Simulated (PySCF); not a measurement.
# Pa⁷²⁺: ionisation energy

Pa⁷²⁺ [Ar] 3d1 (2D) → Pa⁷³⁺ [Ar] (1S), as a difference of total energies. Computed with PySCF 2.14 in an even-tempered Gaussian basis (17 s from 23 bohr⁻², ratio 2.5; 13 p from 30 bohr⁻², ratio 2.5; 7 d from 30 bohr⁻², ratio 2.5; 4 f from 110 bohr⁻², ratio 2.7; 3 g from 160 bohr⁻², ratio 2.7), with the spin-free X2C one-electron Hamiltonian (Gaussian nucleus). Correlated levels: outer shells: [Ne] frozen; virtual orbitals above 40 to 60 times the deepest correlated orbital energy dropped. The calculations carry no spin-orbit coupling.

```
                method  ionisation energy (eV)
                   UHF                  8846.1
                   LDA                  8845.7
                   PBE                  8848.2
                  PBE0                  8848.1
                r2SCAN                  8849.3
                 TPSSh                  8847.6
                  TPSS                  8847.6
    MP2 (outer shells)                  8845.8
SCS-MP2 (outer shells)                  8845.8
```

A first-order spin-orbit estimate (lowest level to lowest level, LS coupling) adds 120.2 eV.

Breit and QED terms and the two-electron picture change are absent.

First order in ζ underestimates the shift of j = l − 1/2 levels at high Z.

For comparison: 8960 ± 70 eV (theoretical estimate listed by NIST; NIST Atomic Spectra Database, ionization energies).
